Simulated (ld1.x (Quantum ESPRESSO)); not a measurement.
## Cr: TM pseudisation with Wu–Cohen, scalar-relativistic reference atom.

chromium (Cr), norm-conserving Troullier–Martins (Kleinman–Bylander form), made with ld1.x (Quantum ESPRESSO) 7.5 (Wu–Cohen, scalar-relativistic). Core [Ne], reference 3s2 3p6 3d5 4s1 4p0. Waves: 3s (bound): rc 1.50 bohr; 3p (bound): rc 1.00 bohr; 3d (bound): rc 2.20 bohr. Local part: all-electron potential smoothed inside 1.90 bohr (lloc = -1). Core correction: none.

Occupied shells without a wave of their own: 4s. They enter only through the test configuration that unscreens the potential.

Estimate the cutoffs (Ry, on a coarse ladder) from which the occupation-weighted sum of valence levels, in a spherical-Bessel basis at the reference potential, stays within 10 and 1 mRy of its value at 400 Ry.

100 Ry and 160 Ry.

What does a ghost test show?

No extra level below or beside the all-electron valence levels (s, p, d, f tested).

Which valence shell sets the plane-wave cutoff?

3p: its level needs 110 Ry to come within 1 mRy, against 55 Ry for 3d.

Tests: 3s2 3p6 3d5 4s0 4p0; 3s2 3p6 3d4 4s0 4p0; 3s2 3p6 3d3 4s0 4p0; 3s2 3p6 3d4 4s2 4p0; 3s2 3p6 3d5 4s0 4p1; 3s2 3p6 3d6 4s0 4p0; 3s1 3p6 3d5 4s1 4p0. Which has the largest error in its energy relative to the reference configuration, and how large is it?

3s1 3p6 3d5 4s1 4p0, with -556 meV (all-electron minus pseudo) on +80.07 eV.

Timing: the calculation behind this needed 1.5 s (wall time) on one thread (processor not recorded).
